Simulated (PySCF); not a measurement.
# Fine-structure interval of At⁴⁸⁺ by level of theory

At⁴⁸⁺ [Kr] 4d1 [4d3/2^1, M_J = 3/2] → At⁴⁸⁺ [Kr] 4d1 [4d5/2^1, M_J = 5/2], as a difference of total energies. Computed with PySCF 2.14 in an even-tempered Gaussian basis (16 s from 6.8 bohr⁻², ratio 2.8; 14 p from 8.9 bohr⁻², ratio 2.8; 9 d from 8.9 bohr⁻², ratio 2.8; 3 f from 32 bohr⁻², ratio 3), with the two-component X2C-1e Hamiltonian. Correlated levels: [Ar] 3d10 frozen; the 94 highest virtual spinors dropped. "Screened" scales the spin-orbit matrix elements by Boettger's factors to mimic the two-electron term; Breit and QED terms are absent.

```json
{"method": "GHF (screened spin-orbit)", "fine-structure interval (cm⁻¹)": "336850"}
{"method": "GMP2 (screened spin-orbit)", "fine-structure interval (cm⁻¹)": "337740"}
{"method": "GHF (bare spin-orbit)", "fine-structure interval (cm⁻¹)": "382320"}
```
